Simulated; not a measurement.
Ideal-gas functions of `[NH2][Al][O][SiH3]` radical at 298.15 K and 1 bar, from a frequency run at PBE0-D4/def2-TZVP.

Molar mass 90.11 g/mol, point group Cs (symmetry number 1), electronic degeneracy 2, moments of inertia 23.171, 282.959, 300.24 u Å². Harmonic wavenumbers (cm⁻¹, unscaled): 20, 52, 71, 200, 320, 366, 524, 661, 732, 733, 817, 957, 957, 989, 1124, 1550, 2207, 2213, 2217, 3594, 3698.

Use S(trans) = R[1.5 ln M + 2.5 ln T − 1.1517]; rotational temperatures θ = 24.2544 K / I; S(rot) = R[ln(√π/σ · √(T³/θAθBθC)) + 1.5]; for each mode x = 1.438777 ν̃/T, S = R[x/(eˣ − 1) − ln(1 − e⁻ˣ)] and H = RT x/(eˣ − 1); 1 cm⁻¹ = 0.0119627 kJ/mol; R = 8.31446 J/(mol·K).

Task: By hand: the entropy, in J/(mol·K).

Result: Translation 165.0. Rotation: θ = 1.0468, 0.0857, 0.0808 K, giving 108.8. Vibration, mode by mode: 27.76, 19.83, 17.26, 8.92, 5.48, 4.59, 2.51, 1.49, 1.13, 1.13, 0.81, 0.47, 0.47, 0.41, 0.24, 0.04, 0.00, 0.00, 0.00, 0.00, 0.00, in all 92.5. Electronic 5.8. Sum 372.1 J/(mol·K).

Task: By hand: H − E and G − E in kJ/mol, counted from the electronic energy.

Result: Zero-point energy ½ × 24002 × 0.0119627 = 143.6; thermal vibration 12.0; translation, rotation and pV give 4 RT = 9.9. H − E = 165.5 kJ/mol, and G − E = 165.5 − 298.15 × 372.1/1000 = 54.6 kJ/mol.

Vibration gives 25 % of the entropy, 64.8 J/(mol·K) of it from the modes under 150 cm⁻¹: soft modes count most, and the harmonic formula is weakest for them. The sum counts one conformer and one mirror image; others add a mixing term.

Wall-clock times of runs on this molecule (9 atoms): PBE0-D4/def2-TZVP vibrational analysis, 77 s; PBE0-D4/def2-TZVP relaxation, 1.7 min. They ran on 4 threads of Arm Neoverse V2. The hosts were shared with other jobs. The program was a development build.
